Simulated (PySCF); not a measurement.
Cartesian coordinates (Å):
```xyz
19

Zn     0.2774    -0.2005    -0.0591
N      0.4742    -0.5239     1.7156
C      1.7699    -0.6260     2.3570
C     -0.6154    -0.9926     2.5492
H      1.8048    -0.0392     3.3041
H      2.0436    -1.6749     2.6249
H      2.5679    -0.2349     1.7005
H     -0.5188    -2.0688     2.8304
H     -0.6745    -0.4209     3.5043
H     -1.5864    -0.8721     2.0359
N     -0.0182     0.1955    -1.8050
C      0.1440    -0.7748    -2.8693
C     -0.1480     1.5567    -2.2869
H     -0.7195    -0.7573    -3.5741
H      1.0583    -0.5987    -3.4856
H      0.2133    -1.7998    -2.4627
H      0.7455     1.9045    -2.8591
H     -1.0224     1.6672    -2.9693
H     -0.2968     2.2608    -1.4485
```
Charge 0, spin multiplicity 1.

What is the computed charge on the central atom (Mulliken), dipole moment, HOMO–LUMO gap, total energy and HOMO (PBE-D3(BJ)/def2-TZVP // TPSS-D3(BJ)/def2-SVP in PySCF)?


The charge on the central atom (Mulliken) is 0.05 e, the dipole moment is 0.20 D and the HOMO–LUMO gap is 3.40 eV. The total energy is -2048.0129 Ha and the HOMO is -4.50 eV.
